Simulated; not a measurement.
`P[SeH]` + `CCN[SiH3]` → `CCN([SiH3])P` + H₂Se  (ligand exchange at a P–Se bond)

Isolated molecules relaxed with PBE0-D4/def2-TZVP; ΔE leaves out vibrations. CCSD(T)/CBS adds triple-zeta CCSD(T) − MP2 to the extrapolated MP2 energy (def2 sets, frozen cores). Functionals use def2-TZVPP. B3LYP here is the variant with VWN-RPA as its local correlation; programs differ in this. For Se outer-core shells are correlated without core-valence functions, which leaves a few kJ/mol of doubt a bond. Scalar relativity is left out up to krypton. One conformer a species, not always the lowest.

`P[SeH]`:

Cartesian coordinates in Å:
```
P 0.829 0.179 0.136
Se -1.282 -0.424 -0.413
H 0.725 -0.102 1.523
H 0.563 1.561 0.321
H -0.835 -1.213 -1.567
```

`CCN[SiH3]`:

Z-matrix (Å, degrees):
```
C
C 1 1.516
H 1 1.092 2 110.6
H 1 1.093 2 111.0 3 120.8
H 1 1.094 2 110.8 3 -119.6
N 2 1.449 1 111.9 3 58.7
H 2 1.096 1 109.3 3 -60.7
H 2 1.100 1 109.4 3 -176.5
Si 6 1.715 2 123.6 1 -150.6
H 6 1.009 2 113.3 1 55.1
H 9 1.488 6 108.6 2 54.2
H 9 1.496 6 115.4 2 -65.4
H 9 1.486 6 107.4 2 174.2
```

`CCN([SiH3])P`:

Cartesian coordinates in Å:
```
C -0.076 -1.441 -1.093
C -0.583 -0.047 -0.776
N 0.138 0.606 0.317
Si -0.550 0.536 1.905
P 1.650 1.336 0.058
H -0.645 -1.877 -1.917
H -0.174 -2.097 -0.225
H 0.976 -1.421 -1.386
H -1.646 -0.095 -0.511
H -0.516 0.590 -1.665
H 0.278 1.366 2.810
H -0.611 -0.860 2.426
H -1.951 1.040 1.857
H 2.346 0.312 -0.655
H 1.364 2.050 -1.145
```

H₂Se:

Cartesian coordinates in Å:
```
Se 0.439 0.370 0.373
H -1.023 0.265 0.314
H 0.584 -0.635 -0.686
```

| level | ΔE (kJ/mol) | difference from CCSD(T)/CBS |
| --- | --- | --- |
| PBE-D4 | 34.4 | 7.5 |
| r2SCAN-D4 | 33.2 | 6.3 |
| PBE0-D4 | 32.8 | 5.9 |
| B3LYP-D4 | 27.5 | 0.6 |
| ωB97X-V | 25.3 | -1.6 |
| ωB97M-V | 25.6 | -1.3 |
| PBE | 42.2 | 15.3 |
| r2SCAN | 35.6 | 8.7 |
| HF/def2-TZVPP | 34.7 | 7.8 |
| MP2/def2-TZVPP | 22.6 | -4.3 |
| SCS-MP2/def2-TZVPP | 23.2 | -3.7 |
| CCSD/def2-TZVPP | 24.6 | -2.3 |
| CCSD(T)/def2-TZVPP | 23.0 | -3.9 |
| MP2/def2-QZVPP | 24.6 | -2.3 |
| HF/CBS(def2) | 34.0 | 7.1 |
| MP2/CBS(def2) | 26.4 | -0.5 |
| CCSD(T)/CBS | 26.9 | 0 |

Largest T1 diagnostic among the species: 0.011.

In def2-TZVPP, CCSD(T) changes the Hartree–Fock value by −11.7 kJ/mol (the triples alone add −1.6 kJ/mol) and MP2 changes it by −12.1 kJ/mol. The D4 term adds −12.2 kJ/mol with B3LYP and −7.0 kJ/mol with PBE0; it sums over pairs of atoms, weighted by their polarisabilities, and B3LYP, whose exchange is more repulsive, gets the larger term.

CCSD(T)/CBS has its own doubt, a few kJ/mol and more with outer-core shells, so smaller differences from it don't rank the levels.

Wall times of runs on species here (3 to 15 atoms): B97M-V/def2-TZVPP single point (3 runs), 2.3 to 21 s each on 2 to 4 threads; PBE0-D4/def2-TZVPP single point (4 runs), 0.56 to 14 s each on 2 to 4 threads, plus one NVIDIA H100 GPU for one of the runs; CCSD(T)/def2-QZVPP single point, 7.5 s on 2 threads; wB97M-V/def2-TZVPP single point (4 runs), 1.8 to 24 s each on 2 to 4 threads, plus one NVIDIA H100 GPU for one of the runs; MP2/def2-QZVPP single point (3 runs), 8.5 to 50 s each on 2 to 4 threads, plus one NVIDIA H100 GPU for one of the runs; PBE0-D4/def2-TZVP vibrational analysis (3 runs), 4.5 s to 5 min each on 2 to 4 threads. They ran on various AMD EPYC and Intel Xeon processors. The hosts and some GPUs were shared, and the program was a development build.
